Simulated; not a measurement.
Consider the ligand exchange at a B–N bond: `CC(C)NB(F)Cl` + HCl → `FB(Cl)Cl` + `CC(C)N`.

Program: an electronic-structure code. Geometries: PBE0-D4/def2-TZVP. ΔE: electronic, gas phase. CBS: MP2 limit from def2 TZ/QZ plus the TZ coupled-cluster correction, frozen cores. This one scheme is used for every species. DFT in def2-TZVPP. B3LYP here is the variant with VWN-RPA as its local correlation; programs differ in this. One conformer a species, not always the lowest.

```
             level  ΔE (kJ/mol)  difference from CCSD(T)/CBS
            PBE-D4         47.7                         -6.0
           PBE0-D4         51.5                         -2.2
          B3LYP-D4         54.9                          1.2
           ωB97X-V         51.6                         -2.1
            B2PLYP         50.1                         -3.6
            r2SCAN         46.8                         -6.9
             B3LYP         49.0                         -4.7
     HF/def2-TZVPP         52.1                         -1.6
    MP2/def2-TZVPP         51.6                         -2.1
SCS-MP2/def2-TZVPP         51.7                         -2.0
   CCSD/def2-TZVPP         54.5                          0.8
CCSD(T)/def2-TZVPP         53.6                         -0.1
     HF/def2-QZVPP         52.0                         -1.7
    MP2/def2-QZVPP         51.5                         -2.2
      HF/CBS(def2)         52.0                         -1.7
     MP2/CBS(def2)         51.6                         -2.1
       CCSD(T)/CBS         53.7                            0
```

Largest T1 diagnostic among the species: 0.012.

The D4 term adds +6.0 kJ/mol with B3LYP and +4.0 kJ/mol with PBE0; it sums over pairs of atoms, weighted by their polarisabilities, and B3LYP, whose exchange is more repulsive, gets the larger term. From PBE to PBE0 (25 % exact exchange), in def2-TZVPP and without D4, ΔE moves by +3.9 kJ/mol.

CCSD(T)/CBS has its own doubt, a few kJ/mol and more with outer-core shells, so smaller differences from it don't rank the levels.

Wall times of runs on species here (2 to 15 atoms): PBE-D4/def2-TZVPP single point (4 runs), 0.25 to 3.7 s each on 2 to 4 threads, plus one NVIDIA H100 GPU for one of the runs; wB97X-V/def2-TZVPP single point (4 runs), 0.6 to 6 s each on 2 to 4 threads, plus one NVIDIA H100 GPU for one of the runs; PBE0-D4/def2-TZVP relaxation (4 runs), 0.65 to 20 s each on 2 to 4 threads, plus one NVIDIA H100 GPU for one of the runs; CCSD(T)/def2-QZVPP single point (2 runs), 0.95 to 33 s each on 2 to 4 threads. They ran on various AMD EPYC and Arm Neoverse processors (where recorded). Some hosts and some GPUs were shared, and the program was a development build.
